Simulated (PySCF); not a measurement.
Species: C2H3F3O2S.
Atom-mapped SMILES: `[CH3:1][S:2](=[O:3])(=[O:4])[C:5]([F:6])([F:7])[F:8]` (hydrogens: H9, H10, H11 on C1)

The same species was optimised twice, with GFN2-xTB and with PBE0-D3(BJ)/def2-SVP (PySCF), and the same property calculations (PySCF, gas phase) were run on both structures.

```csv
coordinate,GFN2-xTB,PBE0-D3(BJ)/def2-SVP,change
S2=O3 (Å),1.425,1.452,+0.027
S2=O4 (Å),1.425,1.452,+0.027
S2–C5 (Å),1.894,1.867,-0.027
C1–S2 (Å),1.800,1.777,-0.023
C5–F8 (Å),1.333,1.323,-0.010
C5–F7 (Å),1.333,1.326,-0.007
C5–F6 (Å),1.320,1.315,-0.005
S2–C5–F6 (°),112.2,108.8,-3.4
O3–S2–O4 (°),119.6,122.7,+3.1
C1–S2–O3 (°),110.7,109.1,-1.6
C1–S2–O4 (°),110.7,109.3,-1.4
F7–C5–F8 (°),107.7,108.9,+1.2
C1–S2–C5 (°),100.6,101.7,+1.1
O4–S2–C5 (°),106.7,105.8,-0.9
F6–C5–F8 (°),109.2,109.8,+0.6
C1–S2–C5–F6 (°),180,174,-6
```

Rotational constants: A = 2535, B = 1521, C = 1472 MHz (GFN2-xTB) against A = 2522, B = 1538, C = 1516 MHz (PBE0-D3(BJ)/def2-SVP).

On the GFN2-xTB structure: isotropic polarisability (au) 54.9 [CAM-B3LYP/def2-SVPD]; HOMO (eV) -10.76 [CAM-B3LYP/def2-SVPD]; LUMO (eV) 0.73 [CAM-B3LYP/def2-SVPD]; dipole (D) 3.99 [CAM-B3LYP/def2-SVPD]; HOMO (eV) -9.16 [PBE0/pcSseg-1]; LUMO (eV) 0.45 [PBE0/pcSseg-1]; dipole (D) 3.76 [PBE0/pcSseg-1]; GIAO shielding of C1 (ppm) 144.8 [PBE0/pcSseg-1]; GIAO shielding of S2 (ppm) 199.2 [PBE0/pcSseg-1]; GIAO shielding of O3/O4 (mean) (ppm) 126.5 [PBE0/pcSseg-1]; GIAO shielding of C5 (ppm) 55.8 [PBE0/pcSseg-1]; GIAO shielding of F6/F7/F8 (mean) (ppm) 264.9 [PBE0/pcSseg-1].

Problem. What do these properties become on the PBE0-D3(BJ)/def2-SVP structure?

Solution. 
| property | level | on GFN2-xTB | on PBE0-D3(BJ)/def2-SVP | change |
| --- | --- | --- | --- | --- |
| isotropic polarisability (au) | CAM-B3LYP/def2-SVPD | 54.9 | 55.0 | +0.1 |
| HOMO (eV) | CAM-B3LYP/def2-SVPD | -10.76 | -10.70 | +0.06 |
| LUMO (eV) | CAM-B3LYP/def2-SVPD | 0.73 | 0.69 | -0.04 |
| dipole (D) | CAM-B3LYP/def2-SVPD | 3.99 | 4.03 | +0.04 |
| energy, GFN2-xTB geometry as zero (kcal/mol) | CAM-B3LYP/def2-SVPD | 0.0 | -2.4 | -2.4 |
| HOMO (eV) | PBE0/pcSseg-1 | -9.16 | -9.09 | +0.07 |
| LUMO (eV) | PBE0/pcSseg-1 | 0.45 | 0.62 | +0.17 |
| dipole (D) | PBE0/pcSseg-1 | 3.76 | 3.82 | +0.06 |
| energy, GFN2-xTB geometry as zero (kcal/mol) | PBE0/pcSseg-1 | 0.0 | -2.5 | -2.5 |
| GIAO shielding of C1 (ppm) | PBE0/pcSseg-1 | 144.8 | 144.6 | -0.2 |
| GIAO shielding of S2 (ppm) | PBE0/pcSseg-1 | 199.2 | 188.5 | -10.7 |
| GIAO shielding of O3/O4 (mean) (ppm) | PBE0/pcSseg-1 | 126.5 | 120.1 | -6.4 |
| GIAO shielding of C5 (ppm) | PBE0/pcSseg-1 | 55.8 | 58.2 | +2.4 |
| GIAO shielding of F6/F7/F8 (mean) (ppm) | PBE0/pcSseg-1 | 264.9 | 270.5 | +5.6 |

The heavy atoms differ by 0.070 Å rms after alignment. Among bonds between heavy atoms S2=O3, S2=O4 and S2–C5 change most and about equally (-0.027 to +0.027 Å). Changes are differences of the printed values. Neither structure is proved a minimum here.

The values belong to the conformer `[CH3:1][S:2](=[O:3])(=[O:4])[C:5]([F:6])([F:7])[F:8]`: C1–S2–C5–F6 174°.

Wall-clock times with 11 atoms in the input: PBE0/pcSseg-1 NMR shielding (2 runs), 15 to 25 s each; PBE0-D3(BJ)/def2-SVP geometry optimisation, 68 s; TDDFT CAM-B3LYP/def2-SVPD (2 runs), 35 s to 2.6 min each. They ran on one thread (processor not recorded). Each time covers all that its run computed.
